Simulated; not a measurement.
# Match the barriers

Saddle point of CH$_{8}$N$_{2}$Si, closed shell (CH₆N₂Si ([CH3][Si]([NH])[NH2]) + H₂ → CH₆N₂Si ([CH2][Si]([NH2])[NH2]) + H₂; bonds formed: H2–H4, N6–H12; bonds broken: H2–H12, C3–H4), PBE0-D4/def2-TZVP structure:

```
12
angstrom
Si -0.1865 0.5321 0.0985
H 0.0024 -2.2683 -0.7240
C 1.1447 -0.0758 -0.9051
H 0.7279 -1.3098 -0.7992
N -0.0559 1.5741 1.4118
N -1.4386 -0.5089 -0.0818
H 2.1718 0.1092 -0.5955
H 1.0086 0.0942 -1.9726
H -0.7327 1.6285 2.1553
H 0.6725 2.2659 1.4794
H -2.3475 -0.5540 0.3439
H -0.9667 -1.4874 -0.4106
```

Program: an electronic-structure code. Basis: def2-TZVPP, with def2-QZVPP for the basis limit. Cores are frozen in the correlated methods. B3LYP uses VWN-RPA correlation. Extrapolation: Hartree–Fock as exp(−7.88 √X), correlation as X^−2.97. Four methods, as single points on the PBE0-D4 structures, gave these electronic barriers from the start structure: 24.21, 42.35, 48.32, 60.07 kcal/mol.

Problem. The methods were, in alphabetical order, B3LYP-D4, HF, MP2, SPW92. Which gave which? (Judge from chemistry; the calculation decides.)

Solution. Computed: SPW92 24.21; B3LYP-D4 42.35; MP2 48.32; HF 60.07 kcal/mol. For comparison, CCSD(T) at an estimated basis limit (MP2 extrapolated from triple and quadruple zeta, plus CCSD(T) − MP2 in triple zeta) gives 47.62 kcal/mol.

T1 diagnostic: at most 0.019.

Labels in which every atom is bracketed show which atoms are joined, not bond orders.

For scale, one of the runs: CCSD(T)/def2-TZVPP, 247 basis functions, launched by `dft run in.yaml --threads 4 --pin off --events-out ev --progress --plain --max-ram 9574MiB`. Time: 120 s of wall clock on 4 CPU threads of an Arm Neoverse V1; the host was shared. Peak host memory: 5.1 GiB.
